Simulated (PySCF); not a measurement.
BBrCl2, singlet, geometry from GFN2-xTB; PBE/cc-pVDZ, polarisability in bohr³ (PySCF). The basis has no diffuse functions, so the polarisability comes out too low.

Input for PySCF:
```python
from pyscf import gto, scf, dft
from pyscf.prop import polarizability

mol = gto.Mole()
mol.atom = '''
    B     0.28589783   -0.29983158    0.27163113
    Cl    1.93110362   -0.55152649   -0.17453163
    Cl   -0.33431165   -0.99367656    1.72181490
    Br   -0.81642722    0.79336028   -0.79034203
'''
mol.basis = 'cc-pvdz'
mol.verbose = 4
mol.build()

mf = dft.RKS(mol)
mf.xc = 'pbe'
mf.kernel()
alpha = mf.Polarizability().polarizability()[2, 2]
print('alpha_zz =', alpha)
```

Output, abridged:

```
site-packages/pyscf/prop/efg/rhf.py:45: UserWarning: Module EFG is under testing
  warnings.warn('Module EFG is under testing')
site-packages/pyscf/prop/efg/dhf.py:30: UserWarning: Module EFG is under testing
  warnings.warn('Module EFG is under testing')
site-packages/pyscf/prop/zfs/uhf.py:40: UserWarning: Module ZFS is under testing
  warnings.warn('Module ZFS is under testing')
site-packages/pyscf/prop/gtensor/uhf.py:43: UserWarning: Module g-tensor is under testing
  warnings.warn('Module g-tensor is under testing')
site-packages/pyscf/prop/gtensor/uks.py:41: UserWarning: Module g-tensor is under testing
  warnings.warn('Module g-tensor is under testing')
site-packages/pyscf/prop/hfc/uks.py:35: UserWarning: Module HFC is under testing
  warnings.warn('Module HFC is under testing')
site-packages/pyscf/prop/magnetizability/rhf.py:39: UserWarning: Module magnetizability is under testing
  warnings.warn('Module magnetizability is under testing')
site-packages/pyscf/prop/magnetizability/uhf.py:37: UserWarning: Module magnetizability is under testing
  warnings.warn('Module magnetizability is under testing')
site-packages/pyscf/prop/magnetizability/rks.py:37: UserWarning: Module magnetizability is under testing
  warnings.warn('Module magnetizability is under testing')
site-packages/pyscf/prop/magnetizability/uks.py:39: UserWarning: Module magnetizability is under testing
  warnings.warn('Module magnetizability is under testing')
site-packages/pyscf/prop/polarizability/uhf.py:34: UserWarning: Module polarizability is under testing
  warnings.warn('Module polarizability is under testing')
site-packages/pyscf/prop/polarizability/rks.py:29: UserWarning: Module polarizability is under testing
  warnings.warn('Module polarizability is under testing')
site-packages/pyscf/prop/polarizability/uks.py:29: UserWarning: Module polarizability is under testing
  warnings.warn('Module polarizability is under testing')
PySCF version 2.14.0

[INPUT] verbose = 4
[INPUT] num. atoms = 4
[INPUT] num. electrons = 74
[INPUT] charge = 0
[INPUT] spin (= nelec alpha-beta = 2S) = 0
[INPUT] symmetry False subgroup None
[INPUT] Mole.unit = angstrom
[INPUT] Symbol           X                Y                Z      unit          X                Y                Z       unit  Magmom
[...]
nuclear repulsion = 354.44437731249
number of shells = 21
number of NR pGTOs = 185
number of NR cGTOs = 77
basis = cc-pvdz
ecp = {}

******** <class 'pyscf.dft.rks.RKS'> ********
method = RKS
initial guess = minao
damping factor = 0
level_shift factor = 0
DIIS = <class 'pyscf.scf.diis.CDIIS'>
diis_start_cycle = 1
diis_space = 8
diis_damp = 0
SCF conv_tol = 1e-09
SCF conv_tol_grad = None
SCF max_cycles = 50
direct_scf = True
direct_scf_tol = 1e-13
XC library pyscf.dft.libxc version 7.1.2
    S. Lehtola, C. Steigemann, M. J. T. Oliveira, and M. A. L. Marques,  SoftwareX 7, 1–5 (2018)
XC functionals = pbe
    J. P. Perdew, K. Burke, and M. Ernzerhof,  Phys. Rev. Lett. 77, 3865 (1996)
    J. P. Perdew, K. Burke, and M. Ernzerhof,  Phys. Rev. Lett. 78, 1396 (1997)
    J. P. Perdew, K. Burke, and M. Ernzerhof,  Phys. Rev. Lett. 77, 3865 (1996)
    J. P. Perdew, K. Burke, and M. Ernzerhof,  Phys. Rev. Lett. 78, 1396 (1997)
radial grids:
    Treutler-Ahlrichs [JCP 102, 346 (1995); DOI:10.1063/1.469408] (M4) radial grids

becke partition: Becke, JCP 88, 2547 (1988); DOI:10.1063/1.454033
pruning grids: <function nwchem_prune>
grids dens level: 3
symmetrized grids: False
atomic radii adjust function: <function treutler_atomic_radii_adjust>
small_rho_cutoff = 0
Set gradient conv threshold to 3.16228e-05
Initial guess from minao.
tot grids = 72232
init E= -3518.14304976434
[...]
cycle= 1 E= -3518.68807896657  delta_E= -0.545  |g|= 0.224  |ddm|= 1.99
[...]
cycle= 2 E= -3518.66809434478  delta_E= 0.02  |g|= 0.354  |ddm|= 0.513
[...]
cycle= 3 E= -3518.70112369858  delta_E= -0.033  |g|= 0.0748  |ddm|= 0.328
[...]
cycle= 4 E= -3518.70275527061  delta_E= -0.00163  |g|= 0.013  |ddm|= 0.0736
[...]
cycle= 5 E= -3518.70279230069  delta_E= -3.7e-05  |g|= 0.00761  |ddm|= 0.0222
[...]
cycle= 6 E= -3518.70281312532  delta_E= -2.08e-05  |g|= 0.000407  |ddm|= 0.00926
[...]
cycle= 7 E= -3518.70281318728  delta_E= -6.2e-08  |g|= 4.2e-05  |ddm|= 0.000577
[...]
cycle= 8 E= -3518.70281318769  delta_E= -4.15e-10  |g|= 1.9e-05  |ddm|= 4.69e-05
[...]
Extra cycle  E= -3518.70281318762  delta_E= 6.82e-11  |g|= 2.32e-05  |ddm|= 3.77e-05
converged SCF energy = -3518.70281318762
Isotropic polarizability 46.3705028176
[...]
alpha_zz = 47.752581803350324
```
